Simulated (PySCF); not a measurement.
A side-by-side comparison of computed properties.

First species: p-anisaldehyde, C₈H₈O₂.
SMILES: `COc1ccc(C=O)cc1`

Second species: C₄H₂F₃NSe.
Z-matrix (Å and degrees, PBE0-D3(BJ)/def2-SVP geometry), rows numbered from 1:
```
F 
C   1  1.3353
F   2  1.3373  1  107.15
F   2  1.3361  1  108.00  3   115.06
C   2  1.4974  1  111.57  3  -122.61
C   5  1.4330  2  123.49  1  -152.09
N   6  1.3037  5  118.72  2  -178.15
Se  7  1.8056  6  109.23  5     0.03
C   5  1.3683  2  123.87  1    29.91
H   6  1.0957  5  122.82  2     2.39
H   9  1.0902  5  126.80  2    -2.27
```

Levels: B3LYP/def2-SVPD for dipole moment, HOMO energy, LUMO energy, HOMO–LUMO gap, static isotropic polarisability and electronic spatial extent ⟨r²⟩ about the centre of nuclear charge; TDDFT B3LYP/def2-SVPD for lowest singlet excitation; TDA B3LYP/def2-SVPD for lowest triplet excitation (Tamm–Dancoff); ΔSCF B3LYP/def2-SVPD for vertical ionisation energy; PBE0-D3(BJ)/def2-SVP for rotational constant A and rotational constant C. Geometries: PBE0-D3(BJ)/def2-SVP. Each species is one conformer at its optimised geometry, gas phase, non-relativistic unless stated. Electronic properties by PySCF.

Dipoles, sizes and rotational constants follow the conformer. The torsions of the flexible species, by atom-mapped SMILES:
- `[CH3:1][O:2][c:3]1[cH:4][cH:5][c:6]([CH:7]=[O:8])[cH:9][cH:10]1`: C1–O2–C3–C4 -1°, C5–C6–C7–O8 0°
- `[F:1][C:2]([F:3])([F:4])[c:5]1[cH:6][n:7][se:8][cH:9]1`: F1–C2–C5–C6 -152°

```tsv
property	column X	column Y
dipole moment	4.23 D	2.01 D
HOMO energy	-6.75 eV	-7.64 eV
LUMO energy	-1.85 eV	-2.03 eV
HOMO–LUMO gap	4.90 eV	5.61 eV
lowest singlet excitation	3.79 eV	5.12 eV
lowest triplet excitation (Tamm–Dancoff)	3.30 eV	3.88 eV
static isotropic polarisability	107.7 au	78.2 au
vertical ionisation energy	8.63 eV	9.87 eV
electronic spatial extent ⟨r²⟩ about the centre of nuclear charge	1752 bohr²	1716 bohr²
rotational constant A	4.163 GHz	3.056 GHz
rotational constant C	0.617 GHz	0.560 GHz
```

Problem. Which column belongs to which species?

Solution. Column X is the first species and column Y the second. The first has 18 atoms and 72 electrons, the second 11 and 94.

Problem. How does each property change from the first species to the second?

Solution. dipole moment -2.22 D; HOMO energy -0.89 eV; LUMO energy -0.18 eV; HOMO–LUMO gap +0.71 eV; lowest singlet excitation +1.33 eV; lowest triplet excitation (Tamm–Dancoff) +0.58 eV; static isotropic polarisability -29.5 au; vertical ionisation energy +1.24 eV; electronic spatial extent ⟨r²⟩ about the centre of nuclear charge -36 bohr²; rotational constant A -1.107 GHz; rotational constant C -0.057 GHz.

On the first: The vertical singlet–triplet gap S1 − T1 is 0.49 eV (TDDFT singlet less Tamm–Dancoff triplet; S1: HOMO−1→LUMO, weight 0.97; T1: HOMO→LUMO, weight 0.93). S1 lies 1.11 eV below the HOMO–LUMO gap; its leading configuration is HOMO−1→LUMO, weight 0.97.

On the second: The polarisability is 11.59 Å³ as a volume (1 au = 0.148185 Å³), or 0.83 au for each of the 94 electrons. In wavenumbers S1 is 41300 cm⁻¹ (1 eV = 8065.54 cm⁻¹). Relativistic effects, spin–orbit coupling among them, are left out although an element past zinc is present.

Wall time of the runs with 11 to 18 atoms in the input: PBE0-D3(BJ)/def2-SVP geometry optimisation (2 runs), 85 s to 2 min each; TDDFT B3LYP/def2-SVPD (2 runs), 9.2 to 14 min each. They ran on one thread (processor not recorded). The times give a sense of scale, and aren't a controlled comparison.
